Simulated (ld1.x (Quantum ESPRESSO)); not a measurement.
Sm ultrasoft: all-electron and pseudo phase curves

ld1.x (Quantum ESPRESSO) 7.5 input, shortened:

```
&input
   title='Sm', zed=62., rel=1, dft='BLYP', iswitch=3,
   config='[Xe] 4f6 5d0 6s2 6p0'
 /
 &inputp
   pseudotype=3, tm=.true., lloc=-2, rcloc=1.90,
   nlcc=.true.,
   which_augfun='PSQ', rmatch_augfun_nc=.true.
 /
8
5S  1  0   2.00   0.00  2.30  2.65  0.0
6S  2  0   2.00   0.00  2.30  2.65  0.0
5P  2  1   6.00   0.00  2.55  2.95  0.0
6P  3  1   0.00   0.00  2.55  2.95  0.0
5D  3  2   0.00   0.00  3.35  3.75  0.0
5D  3  2   0.00   0.45  3.35  3.75  0.0
4F  4  3   6.00   0.00  1.20  1.65  0.0
4F  4  3   0.00   0.60  1.20  1.65  0.0
 &test
   configts(1)='4f6 5s2 5p6 5d0 6s2 6p0'
 /
```

The phase is arctan(r·u′/u) with u = r·R(r), unwrapped; energies in Ry, scanned from -5 to 5 Ry. A pole is an energy at which the radial function vanishes at the test radius. The pseudo phase is shifted by a multiple of π to meet the all-electron one at the reference energy, and phase errors are pseudo minus all-electron; the curves can meet again beyond the range given. Levels narrower than the energy grid can be missing from the lists of poles. n/a: not evaluated, since a narrow level or a reset projector energy made the automatic matching unsafe.

```
channel  radius (bohr)  reference energy (Ry)  poles, all-electron      poles, pseudo  unbroken range about the reference energy with phases within 0.05 rad  phase error 1 Ry above the reference energy (rad)
      s           4.07                  -0.25           0.55, 4.26         0.55, 3.67                                                                    n/a                                                n/a
      p           4.07                  -0.08          -1.67, 1.26        -1.67, 1.25                                                            -3.6 to 2.6                                             -0.001
      d           4.07                  -0.11           0.14, 2.64        -1.05, 0.09                                                            -0.2 to 0.1                                             +0.213
      f           4.07                  -0.16    -0.15, 1.82, 4.77  -0.15, 1.82, 4.81                                                        the whole range                                             +0.000
```

The ghost test of this file was not conclusive. Its overlap operator is not positive definite in a basis up to 400 Ry (lowest eigenvalue p -0.20, d -1.62), so the file is unfit for use: the generalised eigenproblem breaks down once the basis is large enough, and its test numbers describe a broken file.

Phases in the f channel:

```
E (Ry)  all-electron  pseudo
 -5.00         1.465   1.465
 -4.74         1.462   1.462
 -4.48         1.459   1.459
 -4.22         1.456   1.456
 -3.96         1.453   1.453
 -3.70         1.449   1.449
 -3.44         1.445   1.445
 -3.18         1.440   1.440
 -2.92         1.435   1.435
 -2.66         1.430   1.430
 -2.40         1.423   1.423
 -2.14         1.416   1.416
 -1.88         1.407   1.407
 -1.62         1.397   1.397
 -1.36         1.385   1.385
 -1.10         1.369   1.369
 -0.84         1.349   1.349
 -0.58         1.321   1.321
 -0.32         1.269   1.269
 -0.06        -1.857  -1.857
  0.20        -1.973  -1.973
  0.46        -2.170  -2.169
  0.72        -2.775  -2.775
  0.98        -3.980  -3.980
  1.24        -4.439  -4.439
  1.50        -4.604  -4.604
  1.76        -4.695  -4.695
  2.02        -4.763  -4.763
  2.28        -4.831  -4.831
  2.54        -4.923  -4.922
  2.80        -5.112  -5.107
  3.06        -5.868  -5.834
  3.32        -7.267  -7.247
  3.58        -7.595  -7.588
  3.84        -7.708  -7.704
  4.10        -7.768  -7.764
  4.36        -7.808  -7.804
  4.62        -7.838  -7.835
  4.88        -7.864  -7.861
```

Run time: the run behind this took 2 s on one thread (processor not recorded).
